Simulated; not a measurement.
Reaction (redistribution): `C[SiH2][AlH][SnH3]` + `C=C=C(F)BC` → `C[BH][AlH][SiH2]C` + `C=C=[C](F)[SnH3]`

Calculated with an electronic-structure code (gas phase, PBE0-D4/def2-TZVP geometries, no zero-point term in ΔE). CCSD(T)/CBS is the MP2 limit (def2-TZVPP, def2-QZVPP) plus CCSD(T) − MP2 in def2-TZVPP, frozen cores. Functionals use def2-TZVPP. Elements past krypton have def2 core potentials. For Sn outer-core shells are correlated without core-valence functions, which leaves a few kJ/mol of doubt a bond. One conformer a species, not always the lowest.

Task: Is it downhill or uphill in electronic energy at CCSD(T)/CBS, and by how much? (Best estimate.)

Result: the program gave: Uphill: ΔE = +33.3 kcal/mol.

Task: What do these levels give: PBE-D4, r2SCAN-D4, r2SCAN, HF/def2-TZVPP, MP2/def2-QZVPP, HF/CBS(def2)? (An estimate is asked.)

Result: the program gave: PBE-D4 34.0, r2SCAN-D4 34.9, r2SCAN 34.9, HF/def2-TZVPP 34.4, MP2/def2-QZVPP 34.1, HF/CBS(def2) 34.2 kcal/mol.

Largest T1 diagnostic among the species: 0.014.

In def2-TZVPP, CCSD(T) changes the Hartree–Fock value by −2.0 kcal/mol (the triples alone add −0.2 kcal/mol) and MP2 changes it by −0.8 kcal/mol.

Wall times of runs on species here (10 to 15 atoms): PBE-D4/def2-TZVPP single point (4 runs), 1.1 to 4.2 s each; CCSD(T)/def2-TZVPP single point (4 runs), 67 s to 22 min each. They ran on 4 threads of AMD EPYC 9R45 or Arm Neoverse V1. The hosts were shared, and the program was a development build.
